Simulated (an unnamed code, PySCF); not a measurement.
This PySCF input computes a r2SCAN/def2-TZVPD energy of SF₂ in a triplet state (an excited state; the molecule's ground state is a singlet):

```python
from pyscf import gto, scf, dft

mol = gto.M(
    atom='''
    F    -1.11635281   -0.58424810    0.02514002
    S     0.00367170    0.66425688   -0.02689781
    F     1.10982535   -0.59665303    0.02267831
    ''',
    basis='def2-tzvpd',
    charge=0,
    spin=2,
    verbose=4,
)

mf = dft.UKS(mol, xc='r2scan').density_fit(auxbasis='def2-universal-jkfit')
mf.grids.level = 4
mf.conv_tol = 1e-9
mf.max_cycle = 100
mf.max_memory = 1500
mf.kernel()
if not mf.converged:
    mf = mf.newton()
    mf.kernel(mf.make_rdm1())
for _ in range(2):
    mo, _, stable, _ = mf.stability(return_status=True)
    if stable:
        break
    mf.kernel(mf.make_rdm1(mo, mf.mo_occ))
mf.analyze()
```

Question: Write the same calculation for the unnamed code and say what it gives.

Answer: 
Unnamed-code input:
```yaml
crystal:
  periodic: [false, false, false]
  atoms:
    - {symbol: F, position_ang: [-1.11635281, -0.58424810, 0.02514002]}
    - {symbol: S, position_ang: [0.00367170, 0.66425688, -0.02689781]}
    - {symbol: F, position_ang: [1.10982535, -0.59665303, 0.02267831]}
basis:
  gaussian:
    orbitals: def2-TZVPD
hamiltonian:
  xc: {name: r2SCAN}
magnetization: {spin_polarized: true, initial_magnetization: 2}
output: {forces: true}
```
It gives -597.75993 Eh, and PySCF -597.76001 Eh, a difference of 0.07 mEh, from the treatment of integrals and grids.
